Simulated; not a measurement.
Cu(NCMe)(OMe) (C₃H₆CuNO). Charge 0, multiplicity 1. Geometry r2SCAN-D4/def2-SVP, basis def2-TZVP.

```xyz
12

Cu   -0.224   -0.577    0.710
N     0.809    0.010   -0.620
C     1.472    0.407   -1.496
C     2.293    0.900   -2.579
H     3.248    0.352   -2.610
H     2.508    1.971   -2.441
H     1.780    0.765   -3.544
O    -1.183   -1.228    2.041
C    -2.390   -0.753    2.514
H    -2.352    0.297    2.891
H    -2.745   -1.369    3.371
H    -3.215   -0.775    1.762
```

```csv
run,HOMO (eV),LUMO (eV)
A,-4.08,-1.60
B,-4.31,-1.50
C,-4.16,-1.69
D,-6.61,0.23
E,-5.34,-0.81
F,-4.35,-1.92
```

Question: The runs used BHLYP, LDA (SPW92), PBE, PBE0, r2SCAN, revPBE. Estimate which is which.

Answer: A revPBE (0 % exact exchange); B r2SCAN (0 % exact exchange); C PBE (0 % exact exchange); D BHLYP (50 % exact exchange); E PBE0 (25 % exact exchange); F LDA (SPW92) (0 % exact exchange). Exact exchange lowers occupied and raises empty levels; among semilocal functionals meta-GGAs tend to open the gap a little, and such runs are hard to tell apart. The gap grows from 2.43 eV (LDA (SPW92)) to 6.84 eV (BHLYP).

Run times: 6 timed runs behind this (inputs of 12 atoms) needed 1.4 to 5.5 s of wall time each (median 3.5 s), on 4 threads of Arm Neoverse V2. For example: r2SCAN-D4/def2-TZVP single point, 5.5 s. The hosts were shared with other jobs. The program was a development build.
